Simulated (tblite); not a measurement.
Task: Write Cartesian coordinates for `C=C[Si@H](O)[SiH2]CN=C` as optimised with GFN2-xTB.

Result: 
```
atom  x, y, z in Å
C1    -2.138   -2.557   -0.917
C2    -1.752   -2.213    0.300
Si3   -1.204   -0.477    0.793
O4    -1.565    0.527   -0.431
Si5    1.075   -0.344    1.192
C6     1.801    0.691   -0.279
N7     0.933    1.792   -0.486
C8     1.293    2.968   -0.231
H9    -2.169   -1.832   -1.715
H10   -2.448   -3.559   -1.176
H11   -1.746   -2.971    1.075
H12   -2.001   -0.075    1.966
H13   -0.898    1.173   -0.704
H14    1.879   -1.575    1.204
H15    1.453    0.396    2.406
H16    1.761    0.066   -1.172
H17    2.842    0.993   -0.105
H18    0.580    3.768   -0.362
H19    2.295    3.239    0.116
```

Any rigid rotation of these coordinates is as good. Atoms count from 1 in this order. The C–Si distances run from 1.885 Å (C2–Si3, drawn single) to 1.939 Å (Si5–C6, drawn single), a spread of 0.054 Å. O4 (silanol oxygen) is bent (angle 118.2°). H13 on O4 lies 1.95 Å from N7, 5 bonds away (angle at H 146°; Bondi radii sum to 2.75 Å): the geometry of an intramolecular hydrogen bond. The C–N distances run from 1.255 Å (N7=C8, drawn double) to 1.418 Å (C6–N7, drawn single), a spread of 0.163 Å.

Bonds between heavy atoms (Å): C1=C2 1.323, C2–Si3 1.885, Si3–O4 1.623, Si3–Si5 2.318, Si5–C6 1.939, C6–N7 1.418, N7=C8 1.255.

The geometry is computed with GFN2-xTB (gas phase).

Point group: C1 (no symmetry element, even within 0.4 Å). Its GFN2-xTB frequencies are all real (lowest 22 cm⁻¹). The numbers are those of one conformer (C1–C2–Si3–O4 11°, C2–Si3–O4–H -135°, C2–Si3–Si5–C6 110°, Si3–Si5–C6–N7 44°, Si5–C6–N7–C8 111°).

The run took 2.0 s wall on an Arm Neoverse V1 with one thread, shared host with 32 logical CPUs at a one-minute load of 8.7. This is the geometry optimisation.
